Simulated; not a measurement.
Effect of the nuclear size on the bohrium ion Bh+, [Rn] 5f14 6d4 7s2. All-electron calculation, Dirac Kohn-Sham, LDA (Slater exchange, Perdew-Wang correlation), spin-unpolarised, spherical densities, finite nucleus; open shells are shared between the two j in proportion to 2j + 1; Fermi nuclear charge, rms radius 5.97 fm. Program: a radial shooting solver on a logarithmic mesh with Libxc functionals. The rms radius is varied about that value; shifts are against it.

| rms radius (fm) | total energy shift (eV) | density at nucleus (e/bohr^3) | 1s1/2 shift (meV) | 2s1/2 shift (meV) | 6s1/2 shift (meV) | 6p1/2 shift (meV) | 7s1/2 shift (meV) | 6d5/2 shift (meV) | 7p1/2 (empty) shift (meV) |
|---|---|---|---|---|---|---|---|---|---|
| 5.1789 | -401 | 2.511e+07 | -147000 | -29400 | -123 | -8.58 | -13.1 | 6.20 | 1.29 |
| 5.7403 | -119 | 2.308e+07 | -43400 | -8690 | -36.5 | -2.55 | -3.87 | 1.84 | 0.382 |
| 5.9733 | 0 | 2.234e+07 | 0.000 | 0.000 | 0.000 | 0.000 | 0.000 | 0.000 | 0.000 |
| 6.2182 | 126 | 2.161e+07 | 46000 | 9200 | 38.6 | 2.71 | 4.09 | -1.94 | -0.403 |
| 6.8275 | 443 | 2.001e+07 | 162000 | 32400 | 136 | 9.60 | 14.4 | -6.84 | -1.41 |

Slopes of the eigenvalues against <r^2> in GHz/fm^2, as finite differences over the two radii next to the reference (eigenvalue slopes, not the field-shift constants of lines): 1s1/2 3780000, 2s1/2 757000, 6s1/2 3180, 6p1/2 223, 7s1/2 337, 6d5/2 -160, 7p1/2 (empty) -33.2.

Run times: 5 timed runs behind this took 0.24 s of wall time each, on one thread (processor not recorded).
